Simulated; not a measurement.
Reactions of CH9NOSi2 (`C[SiH2]N[SiH2]O`).

Calculated with an electronic-structure code (gas phase, PBE0-D4/def2-TZVP geometries, no zero-point term in ΔE). CCSD(T)/CBS adds triple-zeta CCSD(T) − MP2 to the extrapolated MP2 energy (def2 sets, frozen cores). This one scheme is used for every species. DFT in def2-TZVPP. For Ge outer-core shells are correlated without core-valence functions, which leaves a few kJ/mol of doubt a bond. Scalar relativity is left out up to krypton. Each species was taken in one conformer, which may not be the lowest.

| reaction | PBE0-D4 (kJ/mol) | CCSD(T)/CBS(def2) (kJ/mol) |
| --- | --- | --- |
| `C[SiH2]N[SiH2]O` → `N[SiH2]OC[SiH3]` | 169 | 176 |
| `C[SiH2]N[SiH2]O` + `CC(=O)Cl` → `C[SiH2]N[SiH2]Cl` + acetic acid | -54 | -44 |
| `C[SiH2]N[SiH2]O` → `C[SiH2]N` + `O[SiH]` | 268 | 264 |
| `C[SiH2]N[SiH2]O` + `[OH][GeH3]` → `O[SiH2][O][GeH3]` + `C[SiH2]N` | -45 | -50 |
| `C[SiH2]N[SiH2]O` + NH₃ → `N[SiH2]N[SiH2]O` + CH₄ | -61 | -65 |
| `C[SiH2]N[SiH2]O` + H₂ → `C[SiH2]N[SiH3]` + H₂O | 83 | 88 |
| `C[SiH2]N[SiH2]O` → `C[SiH2]O[SiH2]N` | -50 | -53 |
| `C[SiH2]N[SiH2]O` + H₂ → `O[SiH2]N[SiH3]` + CH₄ | -21 | -21 |
| `C[SiH2]N[SiH2]O` + ethylene → `C=C[SiH2]N[SiH2]O` + CH₄ | -8 | -7 |
| `C[SiH2]N[SiH2]O` + `O[SiH](Cl)Cl` → `O[SiH2]O[SiH](Cl)Cl` + `C[SiH2]N` | -46 | -50 |

Largest T1 diagnostic: 0.016, for `O[SiH]`.

Wall times of runs on species here: PBE0-D4/def2-TZVP relaxation (21 runs), 0.15 s to 2.2 min each. They ran on 2 to 4 threads of various AMD EPYC, Arm Neoverse and Intel Xeon processors (where recorded), plus one NVIDIA H100 GPU for 3 of the runs. Some shared hosts and GPUs; development build.
